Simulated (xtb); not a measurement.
Input for xtb:
```
$ xtb mol.xyz --gfn 2 --uhf 1 --ohess --json

# file mol.xyz
23

C      2.53931107     1.23454430    -0.36407275
C      1.58833213     0.14022730    -0.03151812
C      1.99857434    -1.26684443    -0.29454751
S      0.19736028     0.53680713     0.88264592
C     -1.31331415    -0.14833590    -0.04348136
C     -1.19778917     0.26936125    -1.49895296
C     -1.40670294    -1.65735711     0.10896702
C     -2.49076052     0.53498104     0.63736467
H      2.11068103     2.20261739    -0.11921912
H      2.78066924     1.21537122    -1.43071290
H      3.48301943     1.12487421     0.17881211
H      3.08135614    -1.36291779    -0.19711890
H      1.74079591    -1.58560538    -1.31077506
H      1.52427942    -1.95145380     0.40525969
H     -2.06983731    -0.07389127    -2.05410738
H     -1.13801334     1.35256992    -1.58042535
H     -0.30718246    -0.15828216    -1.95442703
H     -1.32576456    -1.94058082     1.15635471
H     -2.36901801    -2.00439566    -0.26661464
H     -0.62387297    -2.15932212    -0.45245735
H     -3.42372128     0.23445199     0.16315982
H     -2.53043025     0.26199482     1.68942820
H     -2.39662999     1.61619635     0.56795422
```

Task: Estimate the zero-point energy that xtb with GFN2-xTB returns for this input.

Result: 125.4 kcal/mol

Task: Predict the total energy at the end of the optimisation from GFN2-xTB.

Result: -25.8279 Eh

Task: What is the computed dipole moment (GFN2-xTB)?

Result: 2.16 D

Task: Give the harmonic frequencies (imaginary ones negative) at the level GFN2-xTB.

Result: 45, 68, 101, 120, 146, 186, 215, 224, 241, 248, 281, 308, 350, 368, 392, 421, 540, 663, 840, 959, 963, 964, 966, 970, 980, 1023, 1028, 1030, 1162, 1212, 1238, 1246, 1253, 1392, 1401, 1401, 1404, 1421, 1464, 1468, 1477, 1481, 1485, 1488, 1490, 1492, 1502, 1508, 2906, 2921, 2952, 2980, 3003, 3008, 3015, 3027, 3029, 3033, 3036, 3039, 3041, 3049, 3055 cm⁻¹
